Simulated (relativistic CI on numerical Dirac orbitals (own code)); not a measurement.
What each ingredient does to the levels of Fl¹¹¹⁺

Base calculation: Dirac-Coulomb-Breit CI, orbitals from a KLI potential per configuration, model QED (radiative potential, 1s self-energy scaled to tabulated hydrogen-like ionisation energies up to Z = 110 and extrapolated), unscaled Slater integrals.

Configuration list (outside the closed core 1s2): 2s, 2p, 3s, 3p, 3d, 4s, 4p, 4d, 4f, 5s, 5p, 5d, 5f, 5g, 6s, 6p, 6d. Levels of other configurations are missing.

Variants: (1) non-relativistic limit. Shifts of the energy above 2s 2S_1/2, in eV, for the lowest level and the first level of each name with at least 55 % of one term (blank where a level changes its place among those of its configuration and J or its character, or is not in the variant):

```tsv
Level	Base	Δ(1)
2s 2S_1/2	0.0	0.0
2p 2P°_1/2	258.8	-47.5
2p 2P°_3/2	13207.3	-12996.0
3s 2S_1/2	33771.5	-9848.7
3p 2P°_1/2	33820.6	-9838.4
3p 2P°_3/2	37691.3	-13709.2
3d 2D_3/2	37693.8	-13685.7
3d 2D_5/2	38491.2	-14483.1
4s 2S_1/2	44926.5	-12656.7
4p 2P°_1/2	44943.4	-12649.1
4p 2P°_3/2	46539.0	-14244.6
4d 2D_3/2	46540.5	-14235.4
4f 2F°_5/2	46880.9	-14575.2
4d 2D_5/2	46881.8	-14576.7
4f 2F°_7/2	47038.1	-14732.3
5s 2S_1/2	49835.1	-13707.6
5p 2P°_1/2	49842.9	-13702.9
5p 2P°_3/2	50641.9	-14501.9
5d 2D_3/2	50642.8	-14497.4
5f 2F°_5/2	50817.4	-14671.6
5d 2D_5/2	50817.9	-14672.4
5g 2G_7/2	50898.4	-14752.5
```

At this charge energies of transitions that change n are usually good to better than 1 %, and those within a shell (Δn = 0) to a few per cent.

Ionisation energy from the two ground configurations alone: base 57817.9 eV.

Cost: of two timed runs behind this, the shorter needed 0.38 s of wall time and the longer 2.1 s, on one thread (processor not recorded).
